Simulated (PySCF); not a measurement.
A survey of $^{17}$O NMR shifts

[PySCF 2.14: shieldings: GIAO PBE0/pcSseg-1; GFN2-xTB structure; a single conformation; equivalent nuclei averaged; in vacuum; relativity neglected]

Shieldings were converted by a linear fit to measured shifts: $^{17}$O (scatter 10.7 ppm rms, 12.2 ppm with the 3 outliers that the fit left out vs liquid water, solution or neat liquid). A few per cent of atoms miss by over 2 rms, more outside the fitted compound classes.

Question: Give the $^{17}$O shifts of `C[C@@H]1C[P@](C)(=O)[C@@H]1C`, `CO/C=P/C(C)(C)C`, `C[C@@]1(C=O)CC=C[SiH2]S1`, `CC[C@@H]1C[P@H](=O)[C@H]1C`.

Answer: 
| compound | environment | δ (ppm) |
| --- | --- | --- |
| C[C@@H]1C[P@](C)(=O)[C@@H]1C | P=O oxygen | 84.7 |
| CO/C=P/C(C)(C)C | ether oxygen | 91.9 |
| C[C@@]1(C=O)CC=C[SiH2]S1 | aldehyde oxygen | 512.3 |
| CC[C@@H]1C[P@H](=O)[C@H]1C | P=O oxygen | 84.0 |

Question: Order these by $^{17}$O shift, lowest first.
A. C[C@@H]1CCC[P@@]1(C)=O
B. C=C1[SiH2]SC(C)(C)C1=O
C. C=C/C=C/[Si@H]1OCCS1
D. CCCP1(=O)CCC1
E. CC(=S)[C@@H]1OC=C[Si@H]1C

Answer: C (9.4 ppm, oxygen bonded to C, Si, in a 5-membered ring), A (64.4 ppm, P=O oxygen), D (96.5 ppm, P=O oxygen), E (127.9 ppm, ether oxygen), B (501.8 ppm, ketone oxygen).

Run times: 9 timed runs behind this (PBE0/pcSseg-1 NMR shielding; inputs of 19 to 21 atoms) needed 46 s to 3 min of wall time each (median 1.8 min), on one thread of various AMD EPYC, Arm Neoverse and Intel Xeon processors (where recorded). Some hosts were shared, so the times are rough.
